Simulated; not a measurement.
Reactions of `Br[SiH]1CC1`.

Gas-phase electronic energies from the program, PBE0-D4/def2-TZVP geometries. CCSD(T)/CBS is the MP2 limit (def2-TZVPP, def2-QZVPP) plus CCSD(T) − MP2 in def2-TZVPP, frozen cores. This one scheme is used for every species, atoms too. Open shells (•) are unrestricted, without spin–orbit coupling. Spin–orbit coupling would lower the free atoms: a little for C, Si; clearly for Br. For Br outer-core shells are correlated without core-valence functions, so the limit isn't a true one: a few kJ/mol of doubt a bond, and 10 to 20 or more in all where bonds break to atoms. Scalar relativity is left out up to krypton. One conformer a species, not always the lowest.

Order these by ΔE at CCSD(T)/CBS, lowest first. (An estimate is asked.)
A. `Br[SiH]1CC1` + `N=[C]1[AlH][CH]1F` → `F[Si]1(Br)CC1` + `N=[C]1[CH2][AlH]1`
B. `Br[SiH]1CC1` + `[SiH3][CH2][AlH][Br]` → `[SiH3]C[SiH]1CC1` + `[Br][AlH][Br]`
C. `Br[SiH]1CC1` → Br• + 2 C• + 5 H• + Si•
D. `Br[SiH]1CC1` + H₂ → `C1C[SiH2]1` + HBr
E. `Br[SiH]1CC1` + H₂S → `S[SiH]1CC1` + HBr

A (-221.9 kJ/mol), B (-60.6 kJ/mol), E (+35.1 kJ/mol), D (+73.6 kJ/mol), C (+3215.2 kJ/mol).

Largest T1 diagnostic: 0.016, for `N=[C]1[AlH][CH]1F`.

Wall times of runs on species here (2 to 15 atoms): PBE0-D4/def2-TZVPP single point (12 runs), 0.05 to 6 s each on 2 to 4 threads; PBE0-D4/def2-TZVP vibrational analysis (8 runs), 0.15 s to 2.9 min each on 2 threads. They ran on various AMD EPYC, Arm Neoverse and Intel Xeon processors (where recorded). Some hosts were shared, and the program was a development build.
